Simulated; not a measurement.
Reactions of `F[Si](F)(F)Br`.

Calculated with an electronic-structure code (gas phase, PBE0-D4/def2-TZVP geometries, no zero-point term in ΔE). CCSD(T)/CBS is the MP2 limit (def2-TZVPP, def2-QZVPP) plus CCSD(T) − MP2 in def2-TZVPP, frozen cores. This one scheme is used for every species. DFT in def2-TZVPP. def2 core potentials past Kr. For Br, Sn outer-core shells are correlated without core-valence functions, which leaves a few kJ/mol of doubt a bond. Scalar relativity is left out up to krypton. Each species was taken in one conformer, which may not be the lowest.

```csv
reaction,CCSD(T)/CBS(def2) (kcal/mol)
`F[Si](F)(F)Br` + SiH₄ → `F[Si](F)([SiH3])Br` + H–F,35.2
`F[Si](F)(F)Br` + CH₄ → `C[Si](F)(F)F` + HBr,17.2
`F[Si](F)(F)Br` + `F[SiH](F)F` → `F[Si](F)(F)[Si](F)(F)F` + HBr,28.9
`F[Si](F)(F)Br` + `B[C](=C)[SnH3]` → `F[Si](F)(F)[SnH3]` + `BC(=C)Br`,?
`F[Si](F)(F)Br` + H₂O → `O[Si](F)(F)F` + HBr,-6.7
```

Fill in the missing values. (Estimate.)

Computed: `F[Si](F)(F)Br` + `B[C](=C)[SnH3]` → `F[Si](F)(F)[SnH3]` + `BC(=C)Br`: +24.3 kcal/mol.

Largest T1 diagnostic: 0.013, for `F[Si](F)(F)[SnH3]`.

Wall-clock times of runs on species here: PBE0-D4/def2-TZVP vibrational analysis (13 runs), 0.8 s to 2.6 min each. They ran on 2 to 4 threads of various AMD EPYC, Arm Neoverse and Intel Xeon processors (where recorded), plus one NVIDIA H100 GPU for one of the runs. Some shared hosts and GPUs; development build.
